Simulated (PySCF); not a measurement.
Ionisation energy of Rn⁸²⁺ by level of theory

Rn⁸²⁺ [He] 2s2 (1S) → Rn⁸³⁺ [He] 2s1 (2S), as a difference of total energies. All numbers are calculated (PySCF 2.14, the spin-free X2C one-electron Hamiltonian (Gaussian nucleus), in an uncontracted even-tempered set (18 s from 70 bohr⁻², ratio 2.2; 8 p from 110 bohr⁻², ratio 2.4; 5 d from 320 bohr⁻², ratio 2.4; 5 f from 480 bohr⁻², ratio 2.4; 4 g from 710 bohr⁻², ratio 2.4)). Correlated levels: nothing frozen; virtual orbitals above 40 to 60 times the deepest correlated orbital energy dropped. The calculations carry no spin-orbit coupling.

```
                 method  ionisation energy (eV)
                    UHF                 27533.9
                    LDA                 27519.6
                    PBE                 27545.7
                   PBE0                 27543.1
                 r2SCAN                 27530.8
                r2SCANh                 27531.3
                r2SCAN0                 27532.0
    MP2 (all electrons)                 27538.0
SCS-MP2 (all electrons)                 27538.7
```

How much does correlation contribute at MP2 (all electrons)?

27538.0 − (27533.9) = 4.1 eV, measured against UHF.

For this ion Breit and QED terms and the two-electron picture change, all absent here, outweigh the differences among the correlated methods.

For comparison: 27490 ± 170 eV (theoretical estimate listed by NIST; NIST Atomic Spectra Database, ionization energies).
